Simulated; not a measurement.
Q: Mt0.5+, 108.5 electrons, occupied as [Rn] 5f14 6d(3/2: 4, 5/2: 2.5) 7s2 (fractional occupations, a model configuration). Method: Dirac Kohn-Sham, PBEsol, spin-unpolarised, spherical densities, point nucleus; computed with a radial shooting solver on a logarithmic mesh with Libxc functionals.

Spin-orbit splittings of the eigenvalues, e(l+1/2) - e(l-1/2), with zeta = 2 splitting/(2l+1) and mean radii in bohr:

| shell | occ. | splitting (eV) | zeta (eV) | <r> j=l-1/2 | <r> j=l+1/2 |
|---|---|---|---|---|---|
| 2p | 6 | 9332 | 6222 | 0.03315 | 0.04606 |
| 3p | 6 | 2243 | 1496 | 0.1038 | 0.1268 |
| 3d | 10 | 394.5 | 157.8 | 0.1082 | 0.1145 |
| 4p | 6 | 632.0 | 421.4 | 0.2362 | 0.2787 |
| 4d | 10 | ? | ? | 0.2704 | 0.2819 |
| 4f | 14 | 30.36 | 8.676 | 0.2616 | 0.2670 |
| 5p | 6 | 176.9 | 117.9 | 0.4880 | 0.5732 |
| 5d | 10 | 25.26 | 10.11 | 0.6110 | 0.6374 |
| 5f | 14 | 4.910 | 1.403 | 0.7685 | 0.7881 |
| 6p | 6 | 33.67 | 22.45 | 1.080 | 1.328 |
| 6d | 6.5 | 2.283 | 0.9133 | 1.854 | 2.012 |

Estimate the 4d splitting.

A: 104.4 eV (zeta = 41.78 eV).

Cost: the run behind this took 0.24 s of wall time on one thread (processor not recorded).
